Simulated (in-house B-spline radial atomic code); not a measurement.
A run on Pa that did not converge. Method: Dirac-Kohn-Sham wB97X, spherical fractional occupations, Fermi nucleus of rms radius 5.69952 fm; computed with a B-spline radial code for spherical atoms.

Command:
```bash
python run_scf.py task.json out
```
Settings (nuclear radius in fm, mass in u):
```
Z                91
configuration    [Rn] 5f2 6d1 7s2
hamiltonian      dirac
method           wb97x
spin_polarised   False
nucleus          fermi
rms_radius       5.69952
atomic_mass      231.03588
speed_of_light   137.035999084
```

First and last ten iterations of the last attempt (damped for 15 steps, keeping 80 % of the old Fock matrix, then DIIS):
```
 iter        energy (Eh)    residual
    1      -27282.445040    1.47e+00
    2      -27284.789678    1.64e-01
    3      -27285.417802    1.13e-01
    4      -27285.769792    7.72e-02
    5      -27285.965124    5.47e-02
    6      -27286.072376    4.16e-02
    7      -27286.130620    3.15e-02
    8      -27286.161916    2.38e-02
    9      -27286.178583    1.80e-02
   10      -27286.187411    1.37e-02
  111      -27282.243256    1.72e-01
  112      -27282.011660    1.94e-01
  113      -27282.453352    1.35e-01
  114      -27285.138035    3.19e-02
  115      -27286.038688    4.43e-02
  116      -27286.143634    2.46e-02
  117      -27286.178643    1.36e-02
  118      -27286.190595    8.02e-03
  119      -27286.196370    3.43e-03
  120      -27285.922371    3.82e-02
 not converged after 120 iterations
```

The smallest residual met was 9.6e-04; the threshold is about 9e-07. No energy from this run should be used. Run time, properties included: 2.4 min on 1 thread of Arm Neoverse V1, with other jobs on the host.
